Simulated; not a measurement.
C12H16Hf6O32 (started as a model of: Hf6O4(OH)4(O2CH)12), relaxed as a singlet with RKS r2SCAN-D4/def2-SVP, starting from the GFN2-xTB geometry. Force threshold 0.03 eV/Å.

In the def2 sets Hf takes a core potential; there is no spin–orbit coupling. Single mean-field runs in def2-SVP are fitted with def2-universal-jkfit.

Start:

```xyz
66

Hf    1.662   -1.814    0.236
Hf   -1.661    1.817   -0.234
Hf    1.831    1.646   -0.239
Hf   -1.833   -1.643    0.237
Hf    0.017    0.332    2.452
Hf   -0.021   -0.333   -2.453
O     2.272    0.106    1.581
O     1.456   -0.210   -1.028
O    -0.064   -1.312    1.225
O    -0.126   -2.449   -1.281
O     0.079    1.592    0.830
O     0.098    2.021   -1.885
O    -2.243    0.323    1.584
O    -1.476   -0.064   -1.026
O     3.881   -1.333    0.008
O     3.993    0.900   -0.304
C     4.453   -0.266   -0.320
O     0.938   -3.935    0.669
O    -1.317   -3.825    0.673
C    -0.213   -4.369    0.913
O     2.320   -2.461    2.324
O     1.257   -1.076    3.754
C     1.908   -2.104    3.453
O     2.496   -2.805   -1.647
O     1.412   -1.850   -3.382
C     2.327   -2.529   -2.859
O    -0.933    3.977   -0.386
O     1.321    3.866   -0.391
C     0.221    4.457   -0.283
O    -3.884    1.292   -0.292
O    -3.996   -0.941    0.018
C    -4.458    0.178   -0.310
O    -2.288    2.993    1.622
O    -1.207    2.035    3.356
C    -1.860    2.949    2.800
O    -2.527    2.275   -2.299
O    -1.464    0.890   -3.730
C    -2.374    1.684   -3.395
O     2.575    2.758    1.613
O     1.402    1.909    3.345
C     2.146    2.753    2.791
O     2.735    2.019   -2.301
O     1.545    0.738   -3.728
C     2.526    1.444   -3.395
O    -2.544   -2.226    2.329
O    -1.352   -0.949    3.757
C    -2.097   -1.912    3.458
O    -2.771   -2.540   -1.641
O    -1.604   -1.697   -3.379
C    -2.578   -2.285   -2.853
H     3.074    0.145    2.135
H    -0.168   -3.314   -1.729
H     0.133    2.733   -2.550
H    -3.034    0.432    2.144
H     5.512   -0.366   -0.649
H    -0.261   -5.375    1.387
H     2.168   -2.778    4.300
H     3.076   -2.957   -3.563
H     0.276    5.551   -0.091
H    -5.521    0.183   -0.641
H    -2.108    3.826    3.439
H    -3.134    1.908   -4.177
H     2.483    3.597    3.433
H     3.303    1.596   -4.177
H    -2.419   -2.558    4.305
H    -3.365   -2.644   -3.554
```

```csv
step,energy (eV),largest force component (eV/Å),SCF passes
1,-86017.0225,3.074,23
2,-86019.3458,1.733,29
3 (rejected),-86019.2931,1.483,28
4,-86020.0663,0.583,29
5,-86020.4337,0.345,31
6,-86020.5902,0.064,30
7,-86020.6066,0.006,24
```

Force components are those of the run's own axes.

End:

```xyz
66

Hf    1.682   -1.839    0.236
Hf   -1.682    1.839   -0.236
Hf    1.854    1.665   -0.240
Hf   -1.854   -1.665    0.240
Hf    0.019    0.335    2.481
Hf   -0.019   -0.335   -2.481
O     1.997    0.090    1.391
O     1.461   -0.212   -1.032
O    -0.064   -1.317    1.228
O    -0.108   -2.157   -1.127
O     0.080    1.595    0.833
O     0.086    1.780   -1.660
O    -1.975    0.287    1.396
O    -1.477   -0.067   -1.029
O     3.838   -1.317    0.087
O     3.948    0.916   -0.216
C     4.449   -0.237   -0.129
O     0.937   -3.906    0.582
O    -1.316   -3.795    0.585
C    -0.216   -4.393    0.722
O     2.358   -2.390    2.281
O     1.298   -1.003    3.713
C     2.048   -1.976    3.431
O     2.418   -2.833   -1.613
O     1.333   -1.875   -3.344
C     2.185   -2.654   -2.838
O    -0.937    3.922   -0.462
O     1.317    3.811   -0.464
C     0.218    4.427   -0.474
O    -3.839    1.301   -0.208
O    -3.949   -0.932    0.095
C    -4.451    0.203   -0.119
O    -2.328    2.915    1.601
O    -1.243    1.956    3.332
C    -2.000    2.820    2.814
O    -2.448    2.309   -2.270
O    -1.388    0.922   -3.701
C    -2.233    1.810   -3.407
O     2.607    2.671    1.595
O     1.437    1.824    3.329
C     2.274    2.609    2.809
O     2.659    2.056   -2.275
O     1.465    0.781   -3.704
C     2.393    1.581   -3.412
O    -2.577   -2.146    2.287
O    -1.382   -0.871    3.715
C    -2.225   -1.765    3.435
O    -2.689   -2.581   -1.607
O    -1.520   -1.734   -3.341
C    -2.442   -2.425   -2.832
H     2.789    0.126    1.943
H    -0.151   -3.012   -1.574
H     0.120    2.486   -2.319
H    -2.759    0.400    1.949
H     5.553   -0.307   -0.243
H    -0.269   -5.472    0.983
H     2.495   -2.521    4.290
H     2.788   -3.257   -3.550
H     0.273    5.537   -0.509
H    -5.557    0.242   -0.231
H    -2.434    3.576    3.504
H    -2.849    2.203   -4.244
H     2.783    3.318    3.498
H     3.044    1.912   -4.251
H    -2.721   -2.265    4.296
H    -3.104   -2.966   -3.543
```

By distances, no bond broke or formed. The bond that changes most is Hf1–O10, from 2.43 to 2.27 Å (atoms count from 1).

No frequencies were taken in this run, so the end may be a saddle point.

It took 45 s on 11 threads of AMD EPYC 7R13 on a shared host and a whole NVIDIA H100 80GB HBM3, peak host memory 1.6 GiB.
